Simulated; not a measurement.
`[CH3][SbH][SH]` + `C=C([SiH3])CF` → `[F][SbH][SH]` + `C=C([SiH3])CC`  (redistribution)

Isolated molecules relaxed with PBE0-D4/def2-TZVP; ΔE leaves out vibrations. CBS: MP2 limit from def2 TZ/QZ plus the TZ coupled-cluster correction, frozen cores. DFT in def2-TZVPP. def2 core potentials past Kr. For Sb outer-core shells are correlated without core-valence functions, which leaves a few kJ/mol of doubt a bond. One conformer a species, not always the lowest.

```csv
species,ωB97M-V energy (Eh)
`[CH3][SbH][SH]`,-679.50846
`C=C([SiH3])CF`,-507.81564
`[F][SbH][SH]`,-739.50512
`C=C([SiH3])CC`,-447.85779
```

Problem. Work out ΔE.

Solution. ΔE = (-739.50512) + (-447.85779) − (-679.50846) − (-507.81564) = -0.03881 Eh = -24.4 kcal/mol. CCSD(T)/CBS gives -25.0 kcal/mol.

Largest T1 diagnostic among the species: 0.014.

From PBE to PBE0 (25 % exact exchange), in def2-TZVPP and without D4, ΔE moves by +1.1 kcal/mol.

Wall times of runs on species here (5 to 15 atoms): PBE0-D4/def2-TZVPP single point (4 runs), 2 to 3.5 s each; CCSD(T)/def2-TZVPP single point (4 runs), 34 s to 6 min each. They ran on 2 to 4 threads of various Arm Neoverse and Intel Xeon processors. The hosts were shared, and the program was a development build.
